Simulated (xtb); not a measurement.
Here is a job for xtb.
```
$ xtb mol.xyz --gfn 2 --uhf 1 --hess --json

# file mol.xyz
25

C     -0.58603532     2.84199175    -0.30860513
N     -0.77325389     1.45884864    -0.49758314
Si    -0.31609404     0.18977654     0.48854006
N     -0.99614097    -1.21302385    -0.25631308
C     -2.27601054    -1.13612976    -0.89264503
C     -0.69106025    -2.51509937     0.25636449
N      1.42787167    -0.04160229     0.38868197
C      2.03486924    -0.60846799    -0.77782973
C      2.26430076     0.89217977     1.06958990
H     -1.03280564     3.22133306     0.61865679
H     -1.00804880     3.37977101    -1.16277992
H      0.48553630     3.08491704    -0.26505166
H     -0.50377803     0.17048094     1.95346205
H     -3.09516787    -1.31053872    -0.18244848
H     -2.34861457    -1.88699442    -1.68515268
H     -2.38761198    -0.14248525    -1.31535587
H     -1.43316647    -2.84431024     0.99642341
H      0.28743743    -2.50214945     0.72777611
H     -0.68498878    -3.24950187    -0.55665588
H      2.86037887    -1.26862737    -0.48826881
H      1.29058861    -1.18251521    -1.32089627
H      2.44030214     0.16610693    -1.43958838
H      1.77538119     1.22025957     1.98306097
H      2.46947953     1.77831940     0.45142311
H      3.22467401     0.43265941     1.32108733
```

Question: What is the computed dipole moment (GFN2-xTB (xtb 6.7.1))?

Answer: 1.91 D

Question: What is the computed harmonic frequencies (imaginary ones negative) (GFN2-xTB)?

Answer: 48, 70, 78, 95, 108, 121, 160, 171, 190, 198, 219, 253, 280, 288, 294, 321, 390, 411, 626, 633, 703, 743, 850, 1011, 1016, 1031, 1053, 1056, 1074, 1086, 1107, 1111, 1124, 1227, 1232, 1251, 1269, 1296, 1392, 1404, 1406, 1417, 1418, 1450, 1467, 1470, 1474, 1479, 1484, 1487, 1495, 1496, 1507, 2129, 2837, 2854, 2868, 2871, 2882, 2893, 2924, 2926, 2939, 2940, 2944, 3036, 3042, 3049, 3054 cm⁻¹

Question: Give the partial charges in atom order at the level GFN2-xTB.

Answer: C1 -0.01, N2 -0.33, Si3 0.51, N4 -0.25, C5 -0.03, C6 -0.03, N7 -0.23, C8 -0.03, C9 -0.03, H10 0.02, H11 0.05, H12 0.04, H13 -0.09, H14 0.02, H15 0.03, H16 0.06, H17 0.02, H18 0.04, H19 0.03, H20 0.03, H21 0.06, H22 0.03, H23 0.03, H24 0.02, H25 0.04

Question: Estimate the total energy that GFN2-xTB returns for this input.

Answer: -29.3521 Eh

Question: Give the zero-point energy at the level GFN2-xTB.

Answer: 131.8 kcal/mol
